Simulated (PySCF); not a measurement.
B(F)3(MeCN) (C2H3BF3N), SMILES CC#N.FB(F)F (of its parts, which are bonded in the computed structure), neutral, multiplicity 1.

The structure is a stationary point at B3LYP-D3(BJ)/def2-SVP. The structure was generated by enumeration; whether it is a known compound was not checked.

Method: B3LYP-D3(BJ)/def2-SVP (PySCF).

Harmonic, unscaled wavenumbers; measured fundamentals usually lie a few per cent lower.

A small imaginary wavenumber (i) marks a very flat motion, where grid noise or a shallow saddle decides the sign.

Modes within 1.5 cm⁻¹ of each other (mostly degenerate sets) share a row, with their intensities summed.

| mode | ν (cm⁻¹) | IR (km/mol) | moving atoms (share of kinetic energy) |
|---|---|---|---|
| 1 | 0i | 0.0 | H 97 % |
| 2–3 | 64 | 3.3 | F 43 %, N 26 %, C 20 %, H 11 % |
| 4 | 152 | 66.4 | C 36 %, F 22 %, B 19 %, N 18 % |
| 5–6 | 281 | 0.1 | F 48 %, C 30 %, N 12 %, H 9 % |
| 7–8 | 421 | 0.8 | C 31 %, F 28 %, N 28 %, H 12 % |
| 9–10 | 504 | 13.8 | F 68 %, N 18 % |
| 11 | 591 | 414.5 | B 60 %, F 38 % |
| 12 | 838 | 164.7 | F 85 %, B 10 % |
| 13 | 971 | 0.1 | C 52 %, N 28 %, H 16 % |
| 14–15 | 1040 | 13.3 | H 66 %, C 34 % |
| 16–17 | 1343 | 709.9 | B 77 %, F 23 % |
| 18 | 1385 | 4.0 | H 78 %, C 22 % |
| 19–20 | 1434 | 29.3 | H 97 % |
| 21 | 2455 | 71.0 | C 60 %, N 40 % |
| 22 | 3051 | 0.8 | H 97 % |
| 23–24 | 3148 | 4.9 | H 90 %, C 10 % |
